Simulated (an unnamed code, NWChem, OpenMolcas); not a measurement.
# Strength of the C–Si bond: C3H6ClSi → SiH(CH3)Cl + C2H2

Species: C3H6ClSi `[H]/[C]=C/[SiH](C)Cl`, doublet; SiH(CH3)Cl, doublet; C2H2 (acetylene) `C#C`, singlet. 

Shapes, held fixed at every level: PBE0-D4/def2-TZVP. Flexible molecules stand in one conformer, not always the lowest. Programs: unnamed code, NWChem 7.3.0, OpenMolcas 26.06. A level may come from different programs for different species; with the same settings they agree closely. The zero-point and thermal change to 298 K, harmonic and unscaled (PBE0-D4/def2-TZVP), is -4.8 kJ/mol.

```csv
level,kind,ΔH(298 K) (kJ/mol)
HF/def2-TZVPP,Hartree–Fock,+120.6
SPW92/def2-TZVPP,LDA,+142.2
PBE-D4/def2-TZVPP,GGA,+121.2
r2SCAN-D4/def2-TZVPP,meta-GGA,+132.7
B3LYP/6-31G* (Cartesian functions),global hybrid,+117.6
wB97M-V/def2-TZVPP,range-separated hybrid,+122.4
wB97X-V/def2-TZVPP,range-separated hybrid,+128.7
B2PLYP/def2-TZVPP,double hybrid,+103.1
```

B2PLYP/def2-TZVPP gives ΔH(298 K) = +103.1 kJ/mol; the levels span +103.1 to +142.2. A fragment pairs its electrons up again, so this isn't a typical strength of such a bond. The median of the levels is +121.8. No measured value is set beside it here. Spin contamination: C3H6ClSi (⟨S²⟩ up to 0.92). Open shells run unrestricted unless RO is named.
